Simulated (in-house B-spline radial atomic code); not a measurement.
Response and correlation along the 22-electron series, closed shell [Ar] (3d3/2)4; the second-order energy is extrapolated in partial waves. Computed with an all-electron radial atomic-structure program (B-spline basis): relativistic RPA and second-order many-body perturbation theory on Dirac-Hartree-Fock.

Closed in jj coupling only.

| ion | Z | dipole polarisability (bohr³) | quadrupole polarisability (bohr⁵) | ratio of RPA to uncoupled dipole | second order correlation energy (Eh) | C6 of two such ions (Eh bohr⁶) |
| --- | --- | --- | --- | --- | --- | --- |
| Db83+ | 105 | 0.00066288 | 7.1693e-06 | 1.007 | -1.4282 | 1.9716e-05 |
| Sg84+ | 106 | 0.00063298 | 6.6322e-06 | 1.0068 | -1.4339 | 1.8432e-05 |
| Bh85+ | 107 | 0.00060462 | 6.1397e-06 | 1.0065 | -1.4399 | 1.7243e-05 |
| Hs86+ | 108 | ? | ? | ? | ? | ? |
| Mt87+ | 109 | ? | ? | ? | ? | ? |
| Ds88+ | 110 | 0.00052795 | 4.8918e-06 | 1.0058 | -1.4596 | 1.4176e-05 |

Task: Fill in the row of Hs86+.

Result: dipole polarisability (bohr³): 0.00057771; quadrupole polarisability (bohr⁵): 5.6878e-06; ratio of RPA to uncoupled dipole: 1.0063; second order correlation energy (Eh): -1.4462; C6 of two such ions (Eh bohr⁶): 1.6143e-05.

Task: Fill in the row of Mt87+.

Result: dipole polarisability (bohr³): 0.00055218; quadrupole polarisability (bohr⁵): 5.273e-06; ratio of RPA to uncoupled dipole: 1.0061; second order correlation energy (Eh): -1.4527; C6 of two such ions (Eh bohr⁶): 1.5122e-05.

Task: How fast does the dipole polarisability fall along the series?

Result: From 0.0006629 to 0.000528 bohr³; a fit of its logarithm against log Z from Z = 105 to 110 has slope -4.89.

Run times: 6 timed runs behind this took 2.2 to 2.6 s of wall time each (median 2.5 s), on one thread (processor not recorded).
